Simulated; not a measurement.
Consider the ligand exchange at a B–O bond: `BO[SiH2]C` + `O[SiH2][GeH3]` → `BO[SiH2][GeH3]` + `C[SiH2]O`.

Computed with an electronic-structure code on PBE0-D4/def2-TZVP structures; ΔE is electronic, products minus reactants. CCSD(T)/CBS is the MP2 limit (def2-TZVPP, def2-QZVPP) plus CCSD(T) − MP2 in def2-TZVPP, frozen cores. This one scheme is used for every species. DFT in def2-TZVPP. B3LYP here is the variant with VWN-RPA as its local correlation; programs differ in this. For Ge outer-core shells are correlated without core-valence functions, which leaves a few kJ/mol of doubt a bond. Scalar relativity is left out up to krypton. One conformer a species, not always the lowest.

`BO[SiH2]C`:

```xyz
11

B     1.923    0.437    1.104
O     0.587    0.332    0.985
Si   -0.450    0.578   -0.292
C    -1.360   -1.001   -0.636
H     2.590    0.771    0.159
H     2.417    0.187    2.169
H    -1.386    1.656    0.117
H     0.335    1.024   -1.475
H    -2.082   -0.854   -1.444
H    -0.670   -1.793   -0.937
H    -1.904   -1.337    0.250
```

`O[SiH2][GeH3]`:

Z-matrix (Å, degrees):
```
Si
Ge 1 2.375
O 1 1.653 2 106.7
H 1 1.492 2 110.4 3 121.0
H 1 1.492 2 110.4 3 -121.0
H 2 1.539 1 109.5 3 -180.0
H 2 1.537 1 111.1 3 60.5
H 2 1.537 1 111.1 3 -60.5
H 3 0.958 1 117.7 2 179.9
```

`BO[SiH2][GeH3]`:

Cartesian coordinates in Å:
```
B -1.838 1.059 -0.184
O -0.907 0.831 -1.128
Si 0.551 0.028 -1.100
Ge 1.052 -0.887 1.044
H -2.814 1.683 -0.490
H -1.680 0.640 0.934
H 0.477 -1.048 -2.120
H 1.595 1.002 -1.507
H -0.005 -1.911 1.485
H 1.158 0.208 2.117
H 2.410 -1.604 0.949
```

`C[SiH2]O`:

```xyz
9

C    -0.658   -0.878   -0.415
Si    0.064    0.589    0.479
O     1.710    0.656    0.364
H    -1.742   -0.910   -0.275
H    -0.238   -1.813   -0.035
H    -0.462   -0.828   -1.489
H    -0.215    0.502    1.933
H    -0.548    1.835   -0.068
H     2.089    0.847   -0.494
```

```tsv
level	ΔE (kJ/mol)
B3LYP-D4	1.4
B2PLYP	2.3
PBE0	2.2
CCSD(T)/def2-TZVPP	0.4
```

**Question.** What does CCSD(T)/CBS give? (Estimate.)

**Answer.** Computed: +0.7 kJ/mol. The listed levels differ from it by 0.7, 1.6, 1.5, -0.3 kJ/mol.

Largest T1 diagnostic among the species: 0.013.

In def2-TZVPP, CCSD(T) changes the Hartree–Fock value by −4.3 kJ/mol (the triples alone add −0.8 kJ/mol) and MP2 changes it by −4.1 kJ/mol.

CCSD(T)/CBS has its own doubt, a few kJ/mol and more with outer-core shells, so smaller differences from it don't rank the levels.

Wall-clock times of runs on species here (9 to 11 atoms): PBE0-D4/def2-TZVPP single point (4 runs), 1.4 to 7 s each on 2 to 4 threads; B3LYP-D4/def2-TZVPP single point (4 runs), 2.1 to 11 s each on 2 to 4 threads; CCSD(T)/def2-QZVPP single point, 12 s on one NVIDIA H100 GPU, with 2 threads; PBE0-D4/def2-TZVP relaxation (4 runs), 19 to 39 s each on 2 to 4 threads; CCSD(T)/def2-TZVPP single point (4 runs), 56 s to 3.2 min each on 2 to 4 threads; PBE0-D4/def2-TZVP vibrational analysis (3 runs), 63 s to 3.3 min each on 2 threads. They ran on AMD EPYC 9R45 or Arm Neoverse V1 (where recorded). Some hosts and some GPUs were shared, so the times are rough. The program was a development build.
